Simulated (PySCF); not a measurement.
A geometry optimisation on `BOC(C)C`.

Computed with PBE0-D3(BJ)/def2-SVP geometry optimisation, gas phase (PySCF 2.14.0). Start geometry: GFN2-xTB. The command runs a driver script over a list of jobs; the input below is this job's line of settings and its coordinates in Å.

Command:
```bash
OMP_NUM_THREADS=1 python probes_run.py task.json out
```

Input:
```
{"job": {"xc": "PBE0", "basis": "def2-SVP", "d3": "d3bj", "grid": 1, "shake": 0.01, "kind": "geom"}, "charge": 0, "multiplicity": 1}
B      2.152540    -0.618330    -0.408730
O      0.888000    -0.737930     0.015020
C     -0.137140     0.252390    -0.073560
C     -0.549210     0.593700     1.347140
C     -1.266360    -0.297960    -0.924840
H      2.515190     0.408820    -0.922560
H      2.840720    -1.524100    -0.261890
H      0.307100     1.164710    -0.546750
H      0.240380     1.008170     1.947470
H     -1.391240     1.316950     1.328450
H     -0.944020    -0.313470     1.853590
H     -1.647850    -1.201030    -0.459700
H     -0.936820    -0.512610    -1.925430
H     -2.078460     0.445610    -0.975980
```

Output:
```
step   0  E = -219.41722398  max force = 0.031455
step   1  E = -219.42066097  max force = 0.005544
step   2  E = -219.42101258  max force = 0.003255
step   3  E = -219.42111503  max force = 0.002100
step   4  E = -219.42117695  max force = 0.001033
step   5  E = -219.42125110  max force = 0.000971
step   6  E = -219.42127495  max force = 0.000882
step   7  E = -219.42129201  max force = 0.000482
step   8  E = -219.42129604  max force = 0.000258
optimisation converged
```

Energies in Eh; «max force» is the largest Cartesian gradient component in Eh/bohr.

Q: Give the first gradient maximum in eV/Å.

A: With 1 Eh/bohr = 51.422 eV/Å, 1.617 eV/Å.

In short: final energy -219.42130 Eh after 8 steps; dipole 1.94 D.

Q: Estimate the wall time. Hardware: Arm Neoverse V1, one thread, shared host with 32 logical CPUs at a one-minute load of 26. And the peak memory of the process?

A: About 41 s, with 0.49 GiB resident at the peak, the Python interpreter and its libraries included.
Labels such as C1 count atoms from 1, the log's own numbers from 0.
